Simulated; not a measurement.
Results of a calculation; reference values are marked as such.
U, 92 electrons, occupied as [Rn] 5f3 6d1 7s1 7p1 (not the ground configuration).

Level of theory: Dirac Kohn-Sham, PBE, spin-unpolarised, spherical densities, point nucleus; open shells fill j = l - 1/2 first (a radial shooting solver on a logarithmic mesh with Libxc functionals).

Energy parts (hartree):
| part | energy |
|---|---|
| total | -28082.8366 |
| kinetic | 34467.6900 |
| electron-nucleus | -72543.4533 |
| Hartree | 10471.5853 |
| exchange-correlation | -478.6586 |

Orbitals (lengths in bohr, moments of r in powers of bohr; <r^-3> diverges for s and p1/2):
orbital  occ.  eigenvalue (hartree)  <r^-3>      <r^2>   <1/r>
1s1/2       2             -4256.884       -  0.0002613   123.1
2s1/2       2             -794.9792       -   0.003852   31.09
2p1/2       2             -766.3458       -   0.002656   30.97
2p3/2       4             -625.6014   35330   0.003822   22.79
3s1/2       2             -200.6697       -    0.02492   11.30
3p1/2       2             -187.7054       -    0.02240   11.19
3p3/2       4             -155.2748    8762    0.02853   9.030
3d3/2       4             -134.8415    1559    0.02141   8.933
3d5/2       6             -128.2664    1200    0.02304   8.498
4s1/2       2             -51.13831       -     0.1157   4.841
4p1/2       2             -45.30659       -     0.1155   4.725
4p3/2       4             -36.85244    2310     0.1430   3.983
4d3/2       4             -27.59329   385.4     0.1425   3.802
4d5/2       6             -26.03957   288.7     0.1513   3.649
4f5/2       6             -13.87470   71.14     0.1453   3.382
4f7/2       8             -13.47001   66.58     0.1496   3.325
5s1/2       2             -11.36574       -     0.4985   2.145
5p1/2       2              -9.10730       -     0.5426   2.031
5p3/2       4              -7.11059   543.4     0.6727   1.756
5d3/2       4              -3.81502   74.68     0.8569   1.533
5d5/2       6              -3.51931   55.15     0.9136   1.476
6s1/2       2              -1.77562       -      2.432  0.9027
6p1/2       2              -1.12624       -      3.070  0.7971
6p3/2       4              -0.80142   84.51      4.033  0.6819
7s1/2       1              -0.17539       -      18.29  0.3123
5f5/2       3              -0.16027   5.675      2.764  0.9180
5f7/2       0              -0.12998   5.119      3.006  0.8898
6d3/2       1              -0.12104   5.003      11.41  0.4202
6d5/2       0              -0.10216   3.402      13.06  0.3936
7p1/2       1              -0.07512       -      31.82  0.2359
7p3/2       0              -0.05268   5.743      43.21  0.2013

The highest occupied level is 7p1/2 at -2.044 eV. The configuration is held as typed, so some empty levels lie below it. Summed over all electrons, <r^2> = 115.7 bohr^2, which gives a Langevin (diamagnetic) susceptibility term of -91.6 x 10^-6 cm^3/mol. The density falls to 0.001 e/bohr^3 at r = 5.50 bohr.

Cost: the calculation behind this needed 0.23 s of wall time on one thread (processor not recorded).
